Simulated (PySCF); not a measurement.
Work out the structure from these simulated measurements.

Formula: C10H26N2Si.

| Item | Value |
| --- | --- |
| Triplet | lowest triplet excitation (Tamm–Dancoff): 5.21 eV [TDA B3LYP/def2-SVPD] |
| Dipole | 0.86 D [B3LYP/def2-SVPD] |
| 1H NMR | chemical shifts (computed TMS as zero) by class: 3.20 (2 H), 1.22 (12 H), 1.11 (6 H), 0.95 (2 H), 0.76 (4 H) ppm [GIAO KT2/pcSseg-1] |
| UV, first state | lowest singlet excitation: 5.33 eV (233 nm, f = 0.020) [TDDFT B3LYP/def2-SVPD] |
| Rotational structure | rotational constants A, B, C: 0.652, 0.552, 0.433 GHz [PBE0-D3(BJ)/def2-SVP] |
| 13C NMR | chemical shifts (computed TMS as zero) by class: 50.2 (2 C), 29.2 (4 C), 19.4 (2 C), 12.1 (2 C) ppm [GIAO KT2/pcSseg-1] |
| NMR, other nuclei | isotropic shieldings of nuclei other than C and H, by class: 194 (2 N), 370 (1 Si) ppm [GIAO KT2/pcSseg-1] |

The electronic properties come from PySCF, for the isolated species, density fitting. Levels stand in brackets. NMR shifts are as computed; neighbouring signals can stand in another order in a measured spectrum. Geometry: PBE0-D3(BJ)/def2-SVP, one conformer, isolated molecule. Each NMR value is the plain mean over a class of atoms that symmetry, rotation or inversion makes alike.

**Question.** Propose a structure and show how it fits.

**Answer.** 10 carbons fall into 4 classes; from least to most shielded: carbon bonded to 2 C, N and H (50.2 ppm, 2 C), carbon bonded to C and 3 H (29.2 ppm, 4 C, up to 6.9 ppm apart in this geometry), carbon bonded to C, Si and 2 H (19.4 ppm, 2 C), carbon bonded to C and 3 H (12.1 ppm, 2 C, up to 2.4 ppm apart in this geometry). Hydrogen classes from least to most shielded: 2 H on 2 like atoms (carbon bonded to 2 C, N and H) (3.20 ppm), 12 H on 4 like atoms (carbon bonded to C and 3 H) (1.22 ppm, a mean of values up to 0.9 ppm apart in this geometry), 6 H on 2 like atoms (carbon bonded to C and 3 H) (1.11 ppm, a mean of values up to 0.7 ppm apart in this geometry), 2 H on 2 like atoms (nitrogen bonded to C, Si and H) (0.95 ppm), 4 H on 2 like atoms (carbon bonded to C, Si and 2 H) (0.76 ppm). The other shieldings belong to: 194 ppm, nitrogen bonded to C, Si and H; 370 ppm, silicon bonded to 2 C and 2 N. The optimised geometry has point group C1 and is an asymmetric top. Structure: SiEt2(NHiPr)2 (`CC[Si](CC)(NC(C)C)NC(C)C`). Computed isomers that give other values at the same levels: `CC(C)(C)N[Si](C)(C)NC(C)(C)C` (rotational constant A: 0.998 GHz; this holds for the one conformer computed); `CCN(CC)[Si](C)(C)N(CC)CC` (rotational constant A: 0.751 GHz; this holds for the one conformer computed). The assignments are read from this structure; whether some other isomer fits the data as well wasn't checked.

Wall time of the runs with 39 atoms in the input: KT2/pcSseg-1 NMR shielding, 92 s; TDDFT B3LYP/def2-SVPD, 2.9 min; PBE0-D3(BJ)/def2-SVP geometry optimisation (3 runs), 5.7 to 15 min each. They ran on 2 threads of various AMD EPYC and Intel Xeon processors. Each time covers all that its run computed. The hosts were shared with other jobs, which can slow a run.
